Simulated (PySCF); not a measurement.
## Substituent chemical shifts

Parent skeleton `[SiH3:1][N:2]([SiH3:3])[SiH3:4]`; one hydrogen on atom 1 is replaced by X. Hydrogens on one atom are averaged.

[PySCF: GFN2-xTB structure; NMR shieldings at PBE0/pcSseg-1/GIAO; isolated molecule; one averaged value for each set of equivalent atoms; one conformer; non-relativistic Hamiltonian]

δ = σ(ref) − σ, references computed at the same level: TMS for ²⁹Si, ¹H; NH3 for ¹⁵N.

Parent (X = H): Si1 -42.9, N2 -8.1, Si3/Si4 -42.9, H(Si1) 4.82, H(Si3)/H(Si4) 4.82 ppm. Effects are Δδ = δ(X) − δ(H), positive for deshielding.

Question: Give Δδ (ppm) for X = CHCl2, CCl3, NHCHO, CH=NH, OC2H5, CONH2.

Answer: 
| X | SMILES | Si1 | N2 | Si3/Si4 | H(Si1) | H(Si3)/H(Si4) |
| --- | --- | --- | --- | --- | --- | --- |
| CHCl2 | [SiH3]N([SiH3])[SiH2]C(Cl)Cl | +24.9 | +8.4 | +1.9 | +0.05 | +0.14 |
| CCl3 | [SiH3]N([SiH3])[SiH2]C(Cl)(Cl)Cl | +24.6 | +7.0 | -0.2 | -0.05 | +0.10 |
| NHCHO | O=CN[SiH2]N([SiH3])[SiH3] | +10.1 | -4.2 | -9.0 | +0.54 | -0.06 |
| CH=NH | [H]/N=C\[SiH2]N([SiH3])[SiH3] | +0.8 | -11.7 | -3.9 | -0.02 | -0.05 |
| OC2H5 | CCO[SiH2]N([SiH3])[SiH3] | +16.9 | +6.7 | -8.9 | +0.36 | -0.06 |
| CONH2 | NC(=O)[SiH2]N([SiH3])[SiH3] | -14.9 | -16.1 | -13.2 | +0.14 | +0.05 |

Question: Which position responds most, and to which substituents?

Answer: Si1: from -14.9 ppm with CONH2 to +24.9 ppm with CHCl2.

Experimental scales use liquid or dissolved standards, which lie at an offset from isolated NH3 (liquid NH3: subtract about 20 ppm).

Time and hardware: 7 timed runs behind this (PBE0/pcSseg-1 NMR shielding; inputs of 13 to 20 atoms) took 15 to 88 s of wall time each (median 68 s), on one thread of Arm Neoverse N1 (where recorded). Some hosts were shared with other jobs.
